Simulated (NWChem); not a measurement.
```json
[
 {"": "A", "SMILES": "C(C#N)[Si@H](F)O", "formula": "C2H4FNOSi", "geometry optimised at": "PBE-D3(BJ)/def2-SVP"},
 {"": "B", "SMILES": "C1[SiH2]N[Si@H]1F", "formula": "CH6FNSi2", "geometry optimised at": "PBE0/def2-SVP"},
 {"": "C", "SMILES": "C[C@H]([SiH3])F", "formula": "C2H7FSi", "geometry optimised at": "PBE-D3(BJ)/def2-SVP"},
 {"": "D", "SMILES": "O=C=N[SiH2][SiH3]", "formula": "CH5NOSi2", "geometry optimised at": "PBE0/def2-SVP"}
]
```

### Question
Rank by solvation free energy in water, lowest first, as NWChem gives it at B3LYP/def2-SVP with SMD on gas-phase geometries. Flexible species stand in one conformer each, which need not be the lowest.

### Answer
A (-7.7 kcal/mol), B (0.3 kcal/mol), C (1.0 kcal/mol), D (4.3 kcal/mol)
